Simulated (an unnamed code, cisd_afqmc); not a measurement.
System: HBN, charge 0, doublet. Linear H–B–N, with hydrogen on boron (SMILES B=[N]).
B3LYP-D3(BJ)/def2-TZVP minimum from the unnamed code:
```
B
N 1 1.3055
H 1 1.1689 2 180.00
```
Charge 0, spin multiplicity 2.

Atomisation energy term by term, kcal/mol (programs: unnamed code, cisd_afqmc). Open shells are spin-unrestricted; no spin-orbit coupling. Cores are frozen in correlated methods. Rows without X2C or -DK are non-relativistic. AFQMC is phaseless with a CISD trial state; ± is one standard error, without the phaseless bias. Outlying blocks are dropped, and bars are widened where a walk drifts. Over all cases where full CI ran beside it in this data, AFQMC minus full CI had a median of +0.1 mEh and passed +0.4 mEh in a tenth of the cases. CBS(X,Y): correlation extrapolated as X^-3, Hartree-Fock from the larger set (Q,5: extrapolated as (X+1)exp(-9√X)). A bracket is a step between two methods taken in the basis named. 'core' is core correlation in cc-pwCVTZ, 'X2C' scalar relativity in cc-pVTZ-DK, both at CCSD(T). Where a partner has so few electrons that a lower coupled-cluster level is exact, that level stands in. The UHF reference of HBN (B=[N], doublet) is spin-contaminated (<S^2> up to 0.03 over the pure value in the sets run).

```
term                                                basis  kcal/mol
-----------------------  --------------------------------  --------
Hartree-Fock                         CBS(cc-pVQZ,cc-pV5Z)    144.03
CCSD correlation                     CBS(cc-pVQZ,cc-pV5Z)     65.37
(T)                                  CBS(cc-pVQZ,cc-pV5Z)      5.56
CCSDT(Q) - CCSD(T)                                cc-pVQZ      0.54
CCSDTQ - CCSDT(Q)                                 cc-pVDZ     -0.05
core correlation                                cc-pwCVTZ      1.48
scalar relativity                         X2C, cc-pVTZ-DK     -0.15
minus zero-point energy  B3LYP-D3(BJ)/def2-TZVP, harmonic     -8.35
sum: D0                                                       208.4
```

The step beyond CCSD(T) by other levels: CCSDTQ in cc-pVDZ 0.72; AFQMC/CISD in cc-pVDZ 0.47 ± 0.32; CCSDT(Q) in cc-pVDZ 0.77; CCSDT(Q) in cc-pVTZ 0.58 kcal/mol.
